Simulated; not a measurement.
Consider the ligand exchange at the Si–O bond: `BO[SiH2]C` + `FCS` → `C[SiH2]SCF` + `BO`.

Isolated molecules relaxed with PBE0-D4/def2-TZVP; ΔE leaves out vibrations. CBS: MP2 limit from def2 TZ/QZ plus the TZ coupled-cluster correction, frozen cores. This one scheme is used for every species. DFT in def2-TZVPP. B3LYP here is the variant with VWN-RPA as its local correlation; programs differ in this. One conformer a species, not always the lowest.

```json
{"level": "PBE-D4", "ΔE (kJ/mol)": "13.5", "difference from CCSD(T)/CBS": "-15.1"}
{"level": "r2SCAN-D4", "ΔE (kJ/mol)": "25.0", "difference from CCSD(T)/CBS": "-3.6"}
{"level": "PBE0-D4", "ΔE (kJ/mol)": "18.3", "difference from CCSD(T)/CBS": "-10.3"}
{"level": "B3LYP-D4", "ΔE (kJ/mol)": "30.0", "difference from CCSD(T)/CBS": "1.4"}
{"level": "ωB97M-V", "ΔE (kJ/mol)": "28.1", "difference from CCSD(T)/CBS": "-0.5"}
{"level": "PBE", "ΔE (kJ/mol)": "17.4", "difference from CCSD(T)/CBS": "-11.2"}
{"level": "r2SCAN", "ΔE (kJ/mol)": "26.1", "difference from CCSD(T)/CBS": "-2.5"}
{"level": "PBE0", "ΔE (kJ/mol)": "21.8", "difference from CCSD(T)/CBS": "-6.8"}
{"level": "B3LYP", "ΔE (kJ/mol)": "36.2", "difference from CCSD(T)/CBS": "7.6"}
{"level": "HF/def2-TZVPP", "ΔE (kJ/mol)": "52.1", "difference from CCSD(T)/CBS": "23.5"}
{"level": "MP2/def2-TZVPP", "ΔE (kJ/mol)": "27.1", "difference from CCSD(T)/CBS": "-1.5"}
{"level": "SCS-MP2/def2-TZVPP", "ΔE (kJ/mol)": "33.8", "difference from CCSD(T)/CBS": "5.2"}
{"level": "HF/def2-QZVPP", "ΔE (kJ/mol)": "54.3", "difference from CCSD(T)/CBS": "25.7"}
{"level": "SCS-MP2/def2-QZVPP", "ΔE (kJ/mol)": "33.4", "difference from CCSD(T)/CBS": "4.8"}
{"level": "MP2/CBS(def2)", "ΔE (kJ/mol)": "25.4", "difference from CCSD(T)/CBS": "-3.2"}
{"level": "CCSD/CBS(def2)", "ΔE (kJ/mol)": "32.9", "difference from CCSD(T)/CBS": "4.3"}
{"level": "CCSD(T)/CBS", "ΔE (kJ/mol)": "28.6", "difference from CCSD(T)/CBS": "0"}
```

Largest T1 diagnostic among the species: 0.014.

The D4 term adds −6.2 kJ/mol with B3LYP and −3.5 kJ/mol with PBE0; it sums over pairs of atoms, weighted by their polarisabilities, and B3LYP, whose exchange is more repulsive, gets the larger term. From PBE to PBE0 (25 % exact exchange), in def2-TZVPP and without D4, ΔE moves by +4.4 kJ/mol.

CCSD(T)/CBS has its own doubt, a few kJ/mol and more with outer-core shells, so smaller differences from it don't rank the levels.

Wall times of runs on species here (5 to 12 atoms): PBE-D4/def2-TZVPP single point (4 runs), 0.75 to 2.5 s each on 2 to 4 threads; B3LYP-D4/def2-TZVPP single point (4 runs), 0.85 to 5 s each on 2 to 4 threads; B97M-V/def2-TZVPP single point (3 runs), 2.5 to 4.9 s each on 2 threads; MP2/def2-QZVPP single point (3 runs), 7 to 21 s each on 2 to 4 threads; CCSD(T)/def2-QZVPP single point, 37 s on 2 threads; CCSD(T)/def2-TZVPP single point (4 runs), 2.5 s to 3.3 min each on 2 to 4 threads. They ran on various AMD EPYC and Arm Neoverse processors (where recorded). Some hosts were shared, so the times are rough. The program was a development build.
